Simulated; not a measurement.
Computed with an electronic-structure code on PBE0-D4/def2-TZVP structures; ΔE is electronic, products minus reactants. CBS: MP2 limit from def2 TZ/QZ plus the TZ coupled-cluster correction, frozen cores. Each species was taken in one conformer, which may not be the lowest.

`O[SiH](Cl)[SiH2]F` + `C[SiH](F)N[SiH](O)O` → `C[SiH](F)[SiH2]F` + `O[SiH](O)N[SiH](O)Cl`  (redistribution)

`O[SiH](Cl)[SiH2]F`:

Cartesian coordinates in Å:
```
O -0.975 -0.208 1.791
Si -0.759 0.585 0.374
Cl -2.363 0.295 -0.890
Si 1.146 -0.193 -0.765
F 1.081 -1.801 -0.730
H -0.999 -1.167 1.773
H -0.714 2.023 0.720
H 1.178 0.244 -2.183
H 2.404 0.221 -0.090
```

`C[SiH](F)N[SiH](O)O`:

Z-matrix (Å, degrees):
```
C
Si 1 1.850
H 1 1.093 2 111.2
H 1 1.092 2 110.5 3 119.9
H 1 1.093 2 110.7 3 -120.6
F 2 1.616 1 108.9 3 -62.6
N 2 1.712 1 110.9 3 56.2
H 2 1.480 1 112.9 3 -177.6
Si 7 1.727 2 126.4 1 -177.4
H 7 1.010 2 116.8 1 -1.5
O 9 1.636 7 106.3 2 14.5
O 9 1.638 7 109.5 2 140.3
H 9 1.472 7 115.0 2 -103.1
H 11 0.960 9 118.5 7 38.8
H 12 0.958 9 118.2 7 -56.9
```

`C[SiH](F)[SiH2]F`:

Cartesian coordinates in Å:
```
C 1.191 -0.858 -0.923
Si 0.502 0.683 -0.148
F 0.186 1.766 -1.298
Si -1.523 0.276 0.984
F -1.243 -0.855 2.096
H 0.484 -1.296 -1.631
H 2.124 -0.647 -1.450
H 1.398 -1.601 -0.146
H 1.502 1.298 0.767
H -2.048 1.479 1.681
H -2.573 -0.245 0.068
```

`O[SiH](O)N[SiH](O)Cl`:

Z-matrix (Å, degrees):
```
Si
O 1 1.648
N 1 1.710 2 107.2
O 1 1.639 2 103.4 3 122.9
H 1 1.481 2 112.8 3 -117.9
H 2 0.960 1 115.6 3 -152.6
Si 3 1.721 1 128.4 2 37.2
H 3 1.011 1 114.8 2 -129.5
H 4 0.958 1 118.9 2 -177.7
O 7 1.622 3 108.9 1 -11.3
Cl 7 2.060 3 106.8 1 -133.9
H 7 1.473 3 114.9 1 109.8
H 10 0.967 7 114.8 3 -25.3
```

```csv
species,HF/def2-TZVPP energy (Eh)
`O[SiH](Cl)[SiH2]F`,-1214.27956
`C[SiH](F)N[SiH](O)O`,-924.45762
`C[SiH](F)[SiH2]F`,-818.37187
`O[SiH](O)N[SiH](O)Cl`,-1320.36679
```

Problem. Work out ΔE.

Solution. ΔE = (-818.37187) + (-1320.36679) − (-1214.27956) − (-924.45762) = -0.00148 Eh = -0.9 kcal/mol. CCSD(T)/CBS gives -0.9 kcal/mol.

Largest T1 diagnostic among the species: 0.012.

Wall times of runs on species here (9 to 15 atoms): PBE0-D4/def2-TZVPP single point (4 runs), 2.1 to 3.5 s each on 2 to 4 threads, plus one NVIDIA H100 GPU for 2 of the runs; CCSD(T)/def2-TZVPP single point (4 runs), 11 s to 2.7 min each on 2 to 4 threads, plus one NVIDIA H100 GPU for 2 of the runs; PBE0-D4/def2-TZVP relaxation (4 runs), 21 to 81 s each on 2 to 4 threads, plus one NVIDIA H100 GPU for 2 of the runs; PBE0-D4/def2-TZVP vibrational analysis (2 runs), 93 s to 2.2 min each on 4 threads. They ran on various AMD EPYC, Arm Neoverse and Intel Xeon processors. The hosts and some GPUs were shared, and the program was a development build.
